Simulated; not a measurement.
`CN[SiH](N)N` + `[OH][In]([OH])[OH]` → `C[O][In]([OH])[OH]` + `N[SiH](N)N`  (substitution at a C–N bond)

Calculated with an electronic-structure code (gas phase, PBE0-D4/def2-TZVP geometries, no zero-point term in ΔE). CBS: MP2 limit from def2 TZ/QZ plus the TZ coupled-cluster correction, frozen cores. Functionals use def2-TZVPP. B3LYP here is the variant with VWN-RPA as its local correlation; programs differ in this. def2 core potentials past Kr. For In outer-core shells are correlated without core-valence functions, which leaves a few kJ/mol of doubt a bond. Each species was taken in one conformer, which may not be the lowest.

(1) Is it downhill or uphill in electronic energy at CCSD(T)/CBS, and by how much? (Estimate.)

(2) What do these levels give: r2SCAN-D4, PBE0-D4, B2PLYP, PBE, r2SCAN, B3LYP? (An estimate is asked.)

Largest T1 diagnostic among the species: 0.017.

## Answers

(1) The calculation gave: Uphill: ΔE = +22.7 kJ/mol.

(2) The calculation gave: r2SCAN-D4 20.5, PBE0-D4 24.6, B2PLYP 20.3, PBE 21.3, r2SCAN 19.8, B3LYP 18.0 kJ/mol.

In def2-TZVPP, CCSD(T) changes the Hartree–Fock value by +7.9 kJ/mol (the triples alone add +0.5 kJ/mol) and MP2 changes it by +11.0 kJ/mol.

Wall-clock times of runs on species here (7 to 14 atoms): PBE0-D4/def2-TZVPP single point (4 runs), 2.2 to 4 s each; PBE0-D4/def2-TZVP vibrational analysis (2 runs), 89 s to 4.6 min each. They ran on 2 to 4 threads of AMD EPYC 7R13 or Arm Neoverse V1 (where recorded). Some hosts were shared, so the times are rough. The program was a development build.
